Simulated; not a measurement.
Results of a calculation; reference values are marked as such.
Species: the protactinium ion Pa30+. Configuration: [Kr] 4d10 4f14 5s1. Code: a radial shooting solver on a logarithmic mesh with Libxc functionals. Model: scalar-relativistic Kohn-Sham, LB94 model potential, spin-polarised, spherical densities, finite nucleus; open shells are filled with parallel spins first (spin-orbit coupling, left out, can overturn this in heavy ions); Fermi nuclear charge, rms radius 5.6995 fm.

Unscreened Slater integrals over Kohn-Sham orbitals (hartree). They are taken over the spin-up orbitals.

integral     value
F0(5s,5s)   1.4439
F0(5s,4f)   1.7259
G3(5s,4f)  0.20681
F0(5s,4d)   1.7177
G2(5s,4d)  0.20909
F0(5s,4p)   1.7280
G1(5s,4p)  0.17205
F0(4f,4f)   2.6073
F2(4f,4f)   1.3547
F4(4f,4f)  0.87709
F6(4f,4f)  0.63940
F0(4f,4d)   2.5405
F2(4f,4d)   1.2673
F4(4f,4d)  0.82236
G1(4f,4d)   1.3776
G3(4f,4d)  0.92117
G5(4f,4d)  0.66796
F0(4f,4p)   2.5783
F2(4f,4p)   1.3056
G2(4f,4p)   1.0888
G4(4f,4p)  0.78114
F0(4d,4d)   2.5134
F2(4d,4d)   1.2839
F4(4d,4d)  0.86801
F0(4d,4p)   2.5466
F2(4d,4p)   1.3099
G1(4d,4p)   1.6489
G3(4d,4p)   1.0456
F0(4p,4p)   2.5863
F2(4p,4p)   1.3518

Timing: the run behind this took 0.24 s on one thread (processor not recorded).
